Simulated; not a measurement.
Born–Oppenheimer molecular dynamics of C₂H₈ClIn (12 atoms, charge 0, multiplicity 1). It starts at the highest image of a converged band. Of that band: Neighbouring images differ by up to 1.8 eV, so the band resolves the path poorly. A vibrational analysis at the climbing image gives one clearly imaginary mode, 1793i cm⁻¹: a first-order saddle point.

The calculation used an electronic-structure code, RKS BHLYP-D4/def2-SVP.

```yaml
ensemble: NVE (velocity Verlet)
time_step: 0.5 fs
steps_asked: 200
starting_velocities_drawn_for: 300 K
seed: 2721
```

First frame:

```xyz
12
Properties=species:S:1:pos:R:3
In 0.023 -0.256 -0.043
C -0.014 -0.118 2.351
H -0.441 -0.815 3.083
H 1.027 0.059 2.634
H -0.595 0.805 2.436
C 1.940 -0.154 -0.987
H 2.551 -0.997 -0.663
H 1.811 -0.185 -2.068
H 2.427 0.781 -0.706
Cl -1.988 0.739 -0.757
H -0.479 -2.018 0.685
H -0.332 -1.309 1.469
```

Problem. How far do the bonds stretch over the last three quarters of this one trajectory? (Pairs bonded in most of those frames.)

Solution. 
```
    bond  mean (Å)  spread (Å)  shortest  longest
  In1–C2     2.187       0.107      2.01     2.34
  In1–C6     2.173       0.023      2.14     2.21
In1–Cl10     2.377       0.042      2.32     2.44
   C2–H3     1.098       0.037      1.04     1.16
   C2–H4     1.095       0.011      1.07     1.11
   C2–H5     1.094       0.026      1.05     1.14
   C6–H7     1.092       0.008      1.07     1.11
   C6–H8     1.095       0.034      1.04     1.15
   C6–H9     1.096       0.020      1.06     1.13
 H11–H12     0.764       0.054      0.68     0.84
```

Mean temperature of the second half: 1433 K. The conserved energy stayed within 0.43 meV per atom of its start (net change -0.059 meV per atom), so the integration is sound. The kinetic energy rose, since the run started high on the potential surface and went downhill. It ends in pieces (C2H6ClIn + H2), so much of that is their flight and rotation, not heat. A run of 0.1 ps of so small a system gives no equilibrium averages. The orbitals stay closed-shell, which can raise the energy where a bond breaks towards radicals; this wasn't checked here.

Run time: 6.3 min on 4 threads of Arm Neoverse V1 (shared host), peak memory 0.28 GiB.
